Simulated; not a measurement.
Results of a calculation; reference values are marked as such.
Problem. Valence configurations of the nobelium ion No+ (all share [Rn]). Code: a radial shooting solver on a logarithmic mesh with Libxc functionals. Model: scalar-relativistic Kohn-Sham, PBE, spin-polarised, spherical densities, finite nucleus; open shells are filled with parallel spins first (spin-orbit coupling, left out, can overturn this in heavy ions); Fermi nuclear charge, rms radius 5.9 fm (estimated from 0.836 A^(1/3) + 0.57 fm). Order these by energy: 5f14 7s1; 5f13 7s2; 5f14 6d0.5 7s0.5; 5f12 6d2 7s1; 5f13 6d1 7s1; 5f12.5 6d0.5 7s2; 5f14 6d1; 5f14 7p1; 5f12.5 6d2.5; 5f13 7s1 7p1.

Solution. From the lowest, in eV above it: 5f14 7s1 0.000; 5f14 6d0.5 7s0.5 1.916; 5f14 6d1 3.840; 5f14 7p1 4.717; 5f13 7s2 5.496; 5f13 6d1 7s1 8.039; 5f13 7s1 7p1 10.340; 5f12.5 6d0.5 7s2 11.205; 5f12.5 6d2.5 16.320; 5f12 6d2 7s1 19.042. NIST lists [Rn] 5f14 7s1 as the ground configuration; this level of theory agrees among the configurations tried. The energies are those of spherical high-spin densities, not of single terms.

Timing: 10 timed runs behind this took 0.47 to 0.53 s of wall time each (median 0.49 s), on one thread of Arm Neoverse N1. The hosts were shared with other jobs, which can slow a run.
